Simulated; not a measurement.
Values are calculated unless marked as measured or tabulated.
Species: Th13+. Configuration: [Xe] 4f14 5d9. Level of theory: scalar-relativistic Kohn-Sham, PBE, spin-unpolarised, spherical densities, point nucleus (a radial shooting solver on a logarithmic mesh with Libxc functionals).

Normalised radial functions P(r) = r R(r), r in bohr:

```
   r/bohr * 4f, o 5s (the largest magnitude, 1.64, reaches the edge; | marks zero, & curves that meet)
 0.001257                             *  o
 0.001875                             *  o
  0.00282                             *   o
  0.00424                             *    o
 0.006377                             *    o
 0.009513                             *   o
  0.01431                             *o
  0.02151                          o  *
  0.03235                      o      *
  0.04826                       o     |*
  0.07258                             | o *
   0.1091                             |        *o
   0.1641                             |o                 *
   0.2448                o            |                          *
   0.3682                          o  |                         *
   0.5537                             |               *    o
   0.8327                             |    *             o
    1.242                             |*   o
    1.868                             &
    2.809                             &
```

4f: eigenvalue -527.72 eV, 0 radial nodes, <r> = 0.369 bohr, 90 % of the charge inside 0.573 bohr. 5s: eigenvalue -476.30 eV, 4 radial nodes at r = 0.0160, 0.0656, 0.170, 0.387 bohr, <r> = 0.690 bohr, 90 % of the charge inside 0.972 bohr.

Time and hardware: the calculation behind this took 0.17 s on one thread (processor not recorded).
